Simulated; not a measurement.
Reactions of H$_{6}$IN$_{3}$Zr, SMILES `[NH2][Zr]([NH2])([NH2])[I]`.

Isolated molecules relaxed with PBE0-D4/def2-TZVP; ΔE leaves out vibrations. CCSD(T)/CBS is the MP2 limit (def2-TZVPP, def2-QZVPP) plus CCSD(T) − MP2 in def2-TZVPP, frozen cores. This one scheme is used for every species. DFT in def2-TZVPP. Elements past krypton have def2 core potentials. For I, In, Sn, Zr outer-core shells are correlated without core-valence functions, which leaves a few kJ/mol of doubt a bond. Each species was taken in one conformer, which may not be the lowest.

```
                                                                                                           reaction  ωB97M-V (kJ/mol)  CCSD/CBS(def2) (kJ/mol)  CCSD(T)/CBS(def2) (kJ/mol)
                                           `[NH2][Zr]([NH2])([NH2])[I]` + CH₄ → `[CH3][Zr]([NH2])([NH2])[NH2]` + HI               226                      228                         231
`[NH2][Zr]([NH2])([NH2])[I]` + `[CH3][In]([F])[O][SiH3]` → `[NH2][Zr]([NH2])([F])[I]` + `[CH3][In]([NH2])[O][SiH3]`               -62                      -59                         -59
                      `[NH2][Zr]([NH2])([NH2])[I]` + `[F][SnH2][I]` → `[NH2][Zr]([NH2])([NH2])[F]` + `[I][SnH2][I]`               -69                      -70                         -67
                        `[NH2][Zr]([NH2])([NH2])[I]` + `N[SiH]1CS1` → `[NH2][Zr]([NH2])([NH2])[NH2]` + `I[SiH]1CS1`                94                       92                          91
                          `[NH2][Zr]([NH2])([NH2])[I]` + `CC(C)(C)C` → `[CH3][Zr]([NH2])([NH2])[NH2]` + `CC(C)(C)I`               218                      216                         213
```

Largest T1 diagnostic: 0.016, for `[NH2][Zr]([NH2])([NH2])[F]`.

Wall times of runs on species here (2 to 17 atoms): PBE0-D4/def2-TZVPP single point (15 runs), 0.25 to 15 s each on 2 to 4 threads, plus one NVIDIA H100 GPU for 4 of the runs; PBE0-D4/def2-TZVP vibrational analysis (13 runs), 1.7 s to 4.6 min each on 2 to 4 threads, plus one NVIDIA H100 GPU for 5 of the runs. They ran on various AMD EPYC and Arm Neoverse processors (where recorded). Some hosts and some GPUs were shared, and the program was a development build.
